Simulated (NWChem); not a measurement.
System meant: InH₂OF₃; SMILES of its parts O.[F][In]([F])[F]

Here is an NWChem input.

```
start job
memory heap 200 mb stack 900 mb global 1100 mb
geometry units angstroms noautoz
  In    -0.111070    -0.186435     0.038909
  F     -0.926242     0.475011     1.681414
  F      0.822643    -1.885611    -0.030142
  F     -0.734536     0.649607    -1.637323
  O      1.292742     1.585396    -0.217287
  H      0.831468     1.889733    -1.022437
  H      1.168225     2.275584     0.449350
end
basis spherical
  * library def2-svp
end
dft
  xc b3lyp
  iterations 150
  mulliken
end
task dft energy
```

End of the output:

```
             Grid Information
             ----------------
          Grid used for XC integration:  medium
          Radial quadrature: Mura-Knowles
          Angular quadrature: Lebedev.
          Tag              B.-S. Rad. Rad. Pts. Rad. Cut. Ang. Pts.
          ---              ---------- --------- --------- ---------
          In                  1.55      123           9.0       590
          F                   0.50       49          11.0       434
          O                   0.60       49           8.0       434
          H                   0.35       45          11.0       434
          Grid pruning is: on
          Number of quadrature shells:   409
          Spatial weights used:  Erf1

          Convergence Information
          -----------------------
          Convergence aids based upon iterative change in
          total energy or number of iterations.
          Levelshifting, if invoked, occurs when the
          HOMO/LUMO gap drops below (HL_TOL):  1.00D-02
          DIIS, if invoked, will attempt to extrapolate
          using up to (NFOCK): 10 stored Fock matrices.

                    Damping( 0%)  Levelshifting(0.5)       DIIS
                  --------------- ------------------- ---------------
          dE  on:    start            ASAP                start
          dE off:    2 iters        150 iters           150 iters

      Screening Tolerance Information
      -------------------------------
          Density screening/tol_rho:  1.00D-10
          AO Gaussian exp screening on grid/accAOfunc:  14
          CD Gaussian exp screening on grid/accCDfunc:  20
          XC Gaussian exp screening on grid/accXCfunc:  20
          Schwarz screening/accCoul:  1.00D-08

      Superposition of Atomic Density Guess
      -------------------------------------

      charge =      49.0 In (Indium)

      symmetry species            s     p     d     f
      number of basis functions =10     7     6
      number of cont. functions = 4     4     2
      number of closed shells   = 5     3     2
      number of open shells     = 0     1     0
      open shell occupation     = 0     1     0
 ------------------------------------------------------------------------
 atomscf:atomd: error in atom scf                   0
 ------------------------------------------------------------------------
 ------------------------------------------------------------------------
  current input line :
    20: task dft energy
 ------------------------------------------------------------------------
 ------------------------------------------------------------------------
 This error has not yet been assigned to a category
 ------------------------------------------------------------------------
 For more information see the NWChem manual at https://nwchemgit.github.io

0:atomscf:atomd: error in atom scf:Received an Error in Communication
```

### Question
Can this run be used? If not, why, and what is the fix?

### Answer
The run crashed. Cause: the def2 basis of a heavy element holds valence functions alone and wants its effective core potential (without it all electrons must fit into that basis). This input runs:
```
start job
memory heap 200 mb stack 900 mb global 1100 mb
geometry units angstroms noautoz
  In    -0.111070    -0.186435     0.038909
  F     -0.926242     0.475011     1.681414
  F      0.822643    -1.885611    -0.030142
  F     -0.734536     0.649607    -1.637323
  O      1.292742     1.585396    -0.217287
  H      0.831468     1.889733    -1.022437
  H      1.168225     2.275584     0.449350
end
basis spherical
  * library def2-svp
end
ecp
  In library def2-ecp
end
dft
  xc b3lyp
  iterations 150
  mulliken
end
task dft energy
```
It converges to -565.94456 Ha (B3LYP/def2-SVP with def2 effective core potentials on In).
